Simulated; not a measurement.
Results of a calculation; reference values are marked as such.
The radon ion Rn50+, 36 electrons, occupied as [Kr] (the NIST ground configuration). Code: a radial shooting solver on a logarithmic mesh with Libxc functionals. Model: Dirac Kohn-Sham, BLYP, spin-unpolarised, spherical densities, finite nucleus; Fermi nuclear charge, rms radius 5.6915 fm.

Spin-orbit splittings of the eigenvalues, e(l+1/2) - e(l-1/2), with zeta = 2 splitting/(2l+1) and mean radii in bohr:

shell  occ.  splitting (eV)  zeta (eV)  <r> j=l-1/2  <r> j=l+1/2
2p        6            2755       1837      0.05098      0.06037
3p        6           644.1      429.4       0.1510       0.1671
3d       10           136.4      54.58       0.1443       0.1491
4p        6           212.9      141.9       0.3174       0.3408
4d        0           45.09      18.04       0.3272       0.3336

Timing: the calculation behind this took 0.09 s on one thread (processor not recorded).
